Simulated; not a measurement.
Reactions of CH$_{4}$ClInSe (`[CH3][In]([Cl])[SeH]`).

Program: an electronic-structure code. Geometries: PBE0-D4/def2-TZVP. ΔE: electronic, gas phase. CCSD(T)/CBS adds triple-zeta CCSD(T) − MP2 to the extrapolated MP2 energy (def2 sets, frozen cores). This one scheme is used for every species. def2 core potentials past Kr. For Br, In, Se outer-core shells are correlated without core-valence functions, which leaves a few kJ/mol of doubt a bond. Scalar relativity is left out up to krypton. Each species was taken in one conformer, which may not be the lowest. Close contacts that the SMILES don't draw, and that count in the energies: Br···B 2.47 Å in `CBCBr`; Se···B 2.35 Å in `CBC[SeH]`.

```csv
reaction,CCSD(T)/CBS(def2) (kcal/mol)
`[CH3][In]([Cl])[SeH]` + `C=[N][AlH2]` → `[AlH2]/[N]=C\[SeH]` + `[CH3][InH][Cl]`,30.6
`[CH3][In]([Cl])[SeH]` + `CBCBr` → `CBC[SeH]` + `[CH3][In]([Cl])[Br]`,?
`[CH3][In]([Cl])[SeH]` + `[CH3][AlH][OH]` → `[CH3][Al]([OH])[SeH]` + `[CH3][InH][Cl]`,-1.7
`[CH3][In]([Cl])[SeH]` + `C=C(F)S` → `C=C(F)SC` + `[Cl][InH][SeH]`,7.7
`[CH3][In]([Cl])[SeH]` + H₂S → `[CH3][In]([SH])[Cl]` + H₂Se,?
`[CH3][In]([Cl])[SeH]` + `[CH3][AlH][CH3]` → `[CH3][Al]([CH3])[SeH]` + `[CH3][InH][Cl]`,-4.2
`[CH3][In]([Cl])[SeH]` + `C[NH][AlH][F]` → `C[N](C)[AlH][F]` + `[Cl][InH][SeH]`,?
`[CH3][In]([Cl])[SeH]` + `O[SiH2]O[SiH2]F` → `[CH3][In]([F])[SeH]` + `O[SiH2]O[SiH2]Cl`,23.7
`[CH3][In]([Cl])[SeH]` + HBr → `[CH3][In]([Cl])[Br]` + H₂Se,-5.3
`[CH3][In]([Cl])[SeH]` + `C=O` → `O=C[SeH]` + `[CH3][InH][Cl]`,29.3
```

Problem. Fill in the missing values. (Estimate.)

Solution. The program gave: `[CH3][In]([Cl])[SeH]` + `CBCBr` → `CBC[SeH]` + `[CH3][In]([Cl])[Br]`: -10.8 kcal/mol; `[CH3][In]([Cl])[SeH]` + H₂S → `[CH3][In]([SH])[Cl]` + H₂Se: +5.3 kcal/mol; `[CH3][In]([Cl])[SeH]` + `C[NH][AlH][F]` → `C[N](C)[AlH][F]` + `[Cl][InH][SeH]`: +15.7 kcal/mol.

Largest T1 diagnostic: 0.015, for `C=O`.

Wall-clock times of runs on species here (2 to 12 atoms): PBE0-D4/def2-TZVP relaxation (25 runs), 0.6 s to 2.2 min each; PBE0-D4/def2-TZVP vibrational analysis (24 runs), 2.9 s to 3.6 min each. They ran on 2 to 4 threads of various AMD EPYC, Arm Neoverse and Intel Xeon processors (where recorded). Some hosts were shared, so the times are rough. The program was a development build.
